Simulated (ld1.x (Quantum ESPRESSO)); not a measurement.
## uranium: variants of one TM potential

Base potential:

* Element: uranium (U)
* Generator: ld1.x (Quantum ESPRESSO) 7.5
* Type: norm-conserving Troullier–Martins (Kleinman–Bylander form)
* Functional: PBE
* Relativity: fully relativistic
* Frozen core: [Xe] 4f14 5d10
* Valence charge: 14
* Reference configuration: 5f3 6s2 6p6 6d1 7s1 7p0 (charge +1)
* Partial waves: 6s (bound): rc 1.90 bohr; 6p (bound): rc 2.90 bohr; 6d (bound): rc 2.30 bohr; 5f (bound): rc 1.75 bohr
* Local potential: all-electron potential smoothed inside 2.20 bohr (lloc = -1)
* Core correction: none

Open shells are filled in proportion to 2j + 1 (rel_dist='average').

Occupied shells without a wave of their own: 7s. They enter only through the test configuration that unscreens the potential.

Cutoffs, loose and tight: the cutoffs (Ry, on a coarse ladder) from which the occupation-weighted sum of valence levels, in a spherical-Bessel basis at the reference potential, stays within 10 and 1 mRy of its value at 400 Ry. They do not see the model core or the augmentation charge, which bear on the density cutoff. Test errors are all-electron minus pseudo excitation energies from the reference, over the configurations 5f3 6s2 6p6 6d1 7s2 7p0; 5f3 6s2 6p6 6d1 7s0 7p0; 5f3 6s2 6p6 6d0 7s0 7p0; 5f3 6s2 6p6 6d1 7s0 7p1; 5f2 6s2 6p6 6d0 7s0 7p0; 5f3 6s2 6p6 6d2 7s1 7p0; 5f3 6s2 6p5 6d1 7s2 7p0. A dash means not determined; rows that change the core or the reference have their own tests.

Cutoffs are not given where the Bessel-basis levels miss the radial ones by over 6 mRy, ghosts where they miss by over 20 mRy; a channel whose overlap is not positive is not tested.

| change | outcome | bound ghosts | largest test error (meV) |
| --- | --- | --- | --- |
| base | generated | not determined | +110 |
| wave 5f (bound): rc 1.75 bohr becomes 5f (bound): rc 1.12 bohr | generated | not determined | +106 |
| wave 5f (bound): rc 1.75 bohr becomes 5f (bound): rc 1.32 bohr | generated | not determined | +106 |
| wave 5f (bound): rc 1.75 bohr becomes 5f (bound): rc 1.56 bohr | generated | not determined | +107 |
| wave 5f (bound): rc 1.75 bohr becomes 5f (bound): rc 1.72 bohr | generated | not determined | +110 |
| wave 5f (bound): rc 1.75 bohr becomes 5f (bound): rc 1.92 bohr | generated | not determined | +123 |
| wave 5f (bound): rc 1.75 bohr becomes 5f (bound): rc 2.02 bohr | generated | not determined | +133 |
| wave 5f (bound): rc 1.75 bohr becomes 5f (bound): rc 2.44 bohr | generated | not determined | +198 |

Task: What comes out with this change to the base: wave 5f (bound): rc 1.75 bohr becomes 5f (bound): rc 2.20 bohr?

Result: outcome: generated; bound ghosts: not determined; largest test error (meV): +151.

Task: What comes out with this change to the base: wave 5f (bound): rc 1.75 bohr becomes 5f (bound): rc 2.58 bohr?

Result: outcome: generated; bound ghosts: not determined; largest test error (meV): +224.

Timing: 10 timed runs behind this took 2.7 to 2.8 s of wall time each (median 2.8 s), on one thread (processor not recorded).
